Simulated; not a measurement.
Gas-phase electronic energies from the program, PBE0-D4/def2-TZVP geometries. CBS: MP2 limit from def2 TZ/QZ plus the TZ coupled-cluster correction, frozen cores. This one scheme is used for every species. DFT in def2-TZVPP. B3LYP here is the variant with VWN-RPA as its local correlation; programs differ in this. Each species was taken in one conformer, which may not be the lowest.

`C=CC[O][AlH2]` + `N[SiH3]` → `C=CCN[SiH3]` + `[OH][AlH2]`  (substitution at a C–O bond)

```csv
level,ΔE (kcal/mol),difference from CCSD(T)/CBS
PBE-D4,-4.2,0.3
PBE0-D4,-4.2,0.3
B3LYP-D4,-3.4,1.1
ωB97M-V,-3.8,0.7
B2PLYP,-3.4,1.1
PBE,-3.7,0.8
r2SCAN,-3.4,1.1
PBE0,-3.8,0.7
B3LYP,-2.7,1.8
SCS-MP2/def2-TZVPP,-4.3,0.2
CCSD/def2-TZVPP,-3.9,0.6
HF/def2-QZVPP,-1.7,2.8
MP2/def2-QZVPP,-5.3,-0.8
HF/CBS(def2),-1.7,2.8
MP2/CBS(def2),-5.5,-1.0
CCSD/CBS(def2),-4.3,0.2
CCSD(T)/CBS,-4.5,0
```

Largest T1 diagnostic among the species: 0.013.

The D4 term adds −0.8 kcal/mol with B3LYP and −0.4 kcal/mol with PBE0; it sums over pairs of atoms, weighted by their polarisabilities, and B3LYP, whose exchange is more repulsive, gets the larger term. In def2-TZVPP, CCSD(T) changes the Hartree–Fock value by −2.4 kcal/mol (the triples alone add −0.2 kcal/mol) and MP2 changes it by −3.4 kcal/mol.

CCSD(T)/CBS has its own doubt, a few kJ/mol and more with outer-core shells, so smaller differences from it don't rank the levels.

Wall times of runs on species here (5 to 14 atoms): PBE-D4/def2-TZVPP single point (4 runs), 0.65 to 3.4 s each; B3LYP-D4/def2-TZVPP single point (4 runs), 0.85 to 7.5 s each; PBE0-D4/def2-TZVP relaxation (4 runs), 2.9 to 67 s each; CCSD(T)/def2-TZVPP single point (4 runs), 2.9 s to 5.4 min each. They ran on 2 to 4 threads of Arm Neoverse V2 (where recorded). Some hosts were shared, and the program was a development build.
